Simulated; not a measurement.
All-electron atom: Cr III in [Ne] 3s1 3p6 3d4 4f1 (not the ground configuration).

All-electron calculation, non-relativistic Kohn-Sham, TPSS, spin-polarised, spherical densities, point nucleus; open shells are filled with parallel spins first; meta-GGA in the generalised Kohn-Sham scheme. Program: a radial shooting solver on a logarithmic mesh with Libxc functionals.

Energy parts (eV):
part                      energy
total                 -28305.554
kinetic                28283.774
electron-nucleus      -66527.157
Hartree                11234.310
exchange-correlation   -1296.480

Orbitals (lengths in bohr, moments of r in powers of bohr):
orbital  occ.  eigenvalue (eV)       <r^4>      <r>
1s up       1        -5886.125  0.00007782  0.06414
1s down     1        -5885.631  0.00007782  0.06414
2s up       1        -698.4555     0.01866   0.2957
2s down     1        -696.2207     0.01847   0.2952
2p up       3        -597.9788     0.01435   0.2610
2p down     3        -596.0726     0.01416   0.2604
3s up       1        -110.6771       1.319   0.8907
3s down     0        -103.6395       1.380   0.8981
3p up       3         -82.2648       1.753   0.9333
3p down     3         -75.4981       1.891   0.9460
3d up       4         -37.1521       4.295    1.071
3d down     0         -31.1831       5.783    1.131
4f up       1          -6.4134        1970    5.768

The highest occupied level is 4f up at -6.413 eV. The configuration is held as typed, so some empty levels lie below it. Summed over all electrons, <r^2> = 50.37 bohr^2, which gives a Langevin (diamagnetic) susceptibility term of -39.9 x 10^-6 cm^3/mol. Spin moment in Bohr magnetons: 6. The density falls to 0.001 e/bohr^3 at r = 3.12 bohr. The spin density at the nucleus is 53.62 e/bohr^3 (1s 0.62, 2s -1.12, 3s 54.11), a Fermi contact field of 2.81e+03 T. Virial ratio -V/T = 2.00077.

Run time: the calculation behind this took 0.17 s (wall time) on one thread (processor not recorded).
